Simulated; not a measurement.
Program: an electronic-structure code.

Input:

```yaml
crystal:
  periodic: [false, false, false]
  atoms:
    - { symbol: Al, position_ang: [0.012985, 0.055956, 0.013943] }
    - { symbol: Cl, position_ang: [0.098825, -0.016032, 2.097349] }
    - { symbol: H, position_ang: [0.897553, 1.118991, -0.831096] }
    - { symbol: O, position_ang: [-1.026989, -1.000458, -0.743765] }
    - { symbol: Si, position_ang: [-2.658005, -1.221881, -0.752441] }
    - { symbol: H, position_ang: [-2.995791, -2.4951, -0.085233] }
    - { symbol: H, position_ang: [-3.391841, -0.143729, -0.054162] }
    - { symbol: H, position_ang: [-3.247587, -1.287353, -2.14365] }
basis:
  gaussian: { orbitals: def2-mTZVP }
hamiltonian:
  xc: pbe0
  dispersion: d4
md:
  timestep: 1.0
  n_steps: 25
  ensemble: nvt_langevin
  temperature: 1000.0
  initial_velocities: maxwell_boltzmann
  seed: 493013
  friction: 0.005
  masses: [{ species: Al, mass: 0.0 }]
```

Run as:

```bash
$ dft run input.yaml --threads 2 --pin off --max-ram 3072MiB --backend cpu --events-out ev --progress --plain --runs-dir out
```

Question: What happens when this is run?

Answer: The program refused the input.

```
Error: invalid value for `md.masses[].mass`: must be finite and > 0; got 0 u
```

Timing: the PBE0-D4/def2-mTZVP dynamics run behind this (8 atoms in its input) lasted 0.02 s of wall time on 2 threads of Arm Neoverse V2. The host was shared, and the program was a development build.
